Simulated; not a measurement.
Species: Lv. Configuration: [Rn] 5f14 6d9 7s2 7p4 6f1 (a chosen configuration; the ground configuration is not known). Calculated with a radial shooting solver on a logarithmic mesh with Libxc functionals: Dirac Kohn-Sham, PBE, spin-unpolarised, spherical densities, finite nucleus; open shells fill j = l - 1/2 first; Fermi nuclear charge, rms radius 6.12 fm (estimated from 0.836 A^(1/3) + 0.57 fm).

X-ray form factor f0, the Fourier transform of the density (f0(0) = 116):

sin(theta)/lambda (1/angstrom)  f0 (electrons)
0.05                                   113.485
0.1                                    109.673
0.15                                   104.536
0.2                                     99.037
0.25                                    93.659
0.3                                     88.593
0.4                                     79.535
0.5                                     71.800
0.6                                     65.174
0.8                                     54.570
1                                       46.683
1.25                                    39.521
1.5                                     34.277
2                                       26.495

The calculation behind this took 0.29 s of wall time on one thread (processor not recorded).
